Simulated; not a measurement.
Coulomb parameter of the 5f shell of neutral neptunium in the model configuration [Rn] 5f3.5 6d1.5 7s2, as a second difference U = [E(n + 0.25) + E(n - 0.25) - 2 E(n)] / (0.25)^2 with all orbitals relaxed. "Bare": the charge of the atom changes with n. "Screened": the 6d shell takes up the change at fixed total charge, which measures U(5f,5f) + U(6d,6d) - 2 U(5f,6d). Method: scalar-relativistic Kohn-Sham, PBEsol, spin-unpolarised, spherical densities, finite nucleus; Fermi nuclear charge, rms radius 5.7436 fm; computed with a radial shooting solver on a logarithmic mesh with Libxc functionals.

\begin{tabular}{lrr}
case & configuration & E - E(n) (eV) \\ \hline
start & [Rn] 5f3.5 6d1.5 7s2 & 0.000 \\
bare +0.25 & [Rn] 5f3.75 6d1.5 7s2 & -1.183 \\
bare -0.25 & [Rn] 5f3.25 6d1.5 7s2 & 1.802 \\
screened +0.25 & [Rn] 5f3.75 6d1.25 7s2 & -0.734 \\
screened -0.25 & [Rn] 5f3.25 6d1.75 7s2 & 0.886 \\
\end{tabular}

U(bare) = 9.910 eV, U(screened by 6d) = 2.424 eV, against the Slater integral F0(5f,5f) = 18.254 eV with frozen orbitals. The step up makes a negative ion, whose loosely bound charge lowers the bare value.

Time and hardware: 5 timed runs behind this took 0.24 to 0.25 s of wall time each (median 0.24 s), on one thread (processor not recorded).
